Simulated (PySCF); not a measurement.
Cost of one run: shielding job, `[SiH3][AsH][SiH2]SC`.

Method: GIAO WP04/pcSseg-1 NMR shielding, non-relativistic, gas phase (PySCF 2.14.0, density-fitted response routines). Geometry: GFN2-xTB. Work: shieldings, charges and field gradients, density fitting. The command runs a driver script over a list of jobs; the input below is this job's line of settings and its coordinates in Å.

Command:
```bash
OMP_NUM_THREADS=1 python probes_run.py task.json out
```

Input:
```
{"job": {"kind": "nmr", "xc": "WP04", "basis": "pcSseg-1", "pop": true}, "charge": 0, "multiplicity": 1}
C      2.210430     0.766398    -0.867001
S      1.560176     1.413076     0.702372
Si     0.519310    -0.346745     1.389607
As    -0.548173    -1.401743    -0.383994
Si    -2.393526     0.011163    -0.542413
H      1.388474     0.612291    -1.567710
H      2.741674    -0.166066    -0.690685
H      2.893623     1.510823    -1.262053
H     -0.274529     0.199282     2.489866
H      1.560954    -1.218414     1.957039
H     -1.240227    -2.347084     0.556182
H     -1.998762     1.256860    -1.211009
H     -3.001708     0.352424     0.749737
H     -3.418393    -0.642738    -1.366996
```

Hardware: Intel Xeon Platinum 8488C, one thread (shared host). PySCF's memory limit was set to 1200 MB.

Q: How large is the basis?

A: 175 functions for 92 electrons, with 1056 fitting functions; the fitted three-index integrals, 1056 × 175 × 176/2 numbers of 8 bytes, come to 120 MiB.

Q: What wall time should be expected on this hardware?

A: About 27 s. The SCF took 12 cycles.

Q: Estimate the peak memory.

A: About 0.90 GiB. Peak memory is the resident size of the whole Python process, interpreter and libraries included.

The SCF part of the output:
```
coarse grid: 53904 points
cycle   1  E = -3279.6513354445  dE = -7.527e-01  |g| = 5.323e-01  |ddm| = 3.471e+00
cycle   2  E = -3279.6356455965  dE =  1.569e-02  |g| = 4.967e-01  |ddm| = 1.194e+00
cycle   3  E = -3279.6972994740  dE = -6.165e-02  |g| = 1.282e-01  |ddm| = 7.539e-01
cycle   4  E = -3279.7017035593  dE = -4.404e-03  |g| = 3.084e-02  |ddm| = 1.841e-01
cycle   5  E = -3279.7019886428  dE = -2.851e-04  |g| = 8.237e-03  |ddm| = 5.153e-02
cycle   6  E = -3279.7020075890  dE = -1.895e-05  |g| = 2.211e-03  |ddm| = 1.167e-02
cycle   7  E = -3279.7020087968  dE = -1.208e-06  |g| = 6.254e-04  |ddm| = 3.067e-03
final grid: 108232 points
cycle   8  E = -3279.7020105102  dE = -4.307e-08  |g| = 8.116e-04  |ddm| = 2.948e-03
cycle   9  E = -3279.7020103389  dE =  1.713e-07  |g| = 1.128e-03  |ddm| = 2.217e-03
cycle  10  E = -3279.7020106589  dE = -3.200e-07  |g| = 7.268e-05  |ddm| = 1.368e-03
cycle  11  E = -3279.7020106601  dE = -1.228e-09  |g| = 9.979e-06  |ddm| = 7.432e-05
cycle  12  E = -3279.7020106602  dE = -3.092e-11  |g| = 4.726e-06  |ddm| = 1.864e-05
converged SCF energy = -3279.7020106602
```

On the final grid dE counts from the start density on that grid.

The host was shared with other jobs, so the times are rough.
